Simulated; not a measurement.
Reactions of BClH$_{3}$N (`NBCl`).

Computed with an electronic-structure code on PBE0-D4/def2-TZVP structures; ΔE is electronic, products minus reactants. CBS: MP2 limit from def2 TZ/QZ plus the TZ coupled-cluster correction, frozen cores. This one scheme is used for every species. For Br, Se outer-core shells are correlated without core-valence functions, which leaves a few kJ/mol of doubt a bond. Scalar relativity is left out up to krypton. One conformer a species, not always the lowest.

**Question.** Order these by ΔE at CCSD(T)/CBS, lowest first. (Estimate.)
A. `NBCl` + `OCF` → `NBOCF` + HCl
B. `NBCl` + HBr → `ClBBr` + NH₃
C. `NBCl` + `N[SiH2]F` → `N[SiH](F)BCl` + NH₃
D. `NBCl` + H₂ → `BCl` + NH₃
E. `NBCl` + propene → `C/C=C\BCl` + NH₃
F. `NBCl` + ethanol → `CCOBCl` + NH₃
G. `NBCl` + H₂ → `BN` + HCl
H. `NBCl` + H₂Se → `NB[SeH]` + HCl

**Answer.** A (-22.8 kJ/mol), F (-13.1 kJ/mol), H (+26.7 kJ/mol), B (+54.7 kJ/mol), G (+69.3 kJ/mol), E (+106.3 kJ/mol), D (+117.5 kJ/mol), C (+161.1 kJ/mol).

Largest T1 diagnostic: 0.013, for `N[SiH](F)BCl`.

Wall-clock times of runs on species here: PBE0-D4/def2-TZVP vibrational analysis (15 runs), 0.15 to 86 s each. They ran on 2 to 4 threads of various AMD EPYC, Arm Neoverse and Intel Xeon processors (where recorded). Some shared hosts; development build.
